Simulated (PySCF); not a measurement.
C₃H₃N₂, charge -1, singlet, at a GFN2-xTB geometry (a state made from the parent by changing its charge) (in this run its highest filled SCF level lies above zero, so its values depend strongly on the basis, on diffuse functions most of all); PySCF with MP2/STO-3G.

A correct input:

The PySCF input:
```python
from pyscf import gto, scf, mp

mol = gto.M(
    atom='''
C    -0.980643   -0.441694    0.339109
C    -0.786713    0.713858   -0.378469
N     0.545883    0.894317   -0.583658
C     1.079154   -0.166185    0.024033
N     0.225763   -1.013146    0.600843
H    -1.905587   -0.892199    0.679600
H    -1.517650    1.419361   -0.755838
H     2.150922   -0.331232    0.047902
''',
    basis='sto-3g',
    charge=-1,
    spin=0,
    verbose=5,
)

mf = scf.RHF(mol)
mf.kernel()

pt = mp.MP2(mf)
pt.kernel()
print('E(MP2) = %.10f' % pt.e_tot)
```

It converges to -221.57129 Eh.

Edit:
```diff
 mf = scf.RHF(mol)
-mf.kernel()
+mf.kernel
+print('E =', mf.e_tot)
```

Q: Predict the outcome of the edited job.

A: mf.kernel was named but not called. The script prints E = 0, as no SCF has run by then; the correlated step runs the SCF itself and ends at -221.57129 Eh, so the printed SCF energy alone is wrong.

Edit:
```diff
     basis='sto-3g',
-    charge=-1,
+    charge=0,
     spin=0,
```

Q: What does the program do after this edit?

A: The charge was typed as 0. The program stops before any SCF cycle: `RuntimeError: Electron number 35 and spin 0 are not consistent`.

Edit:
```diff
 mf = scf.RHF(mol)
+mf.max_cycle = 2
 mf.kernel()
```

Q: What happens when this is run?

A: max_cycle is too small for the SCF. The run doesn't converge: `SCF not converged.`.
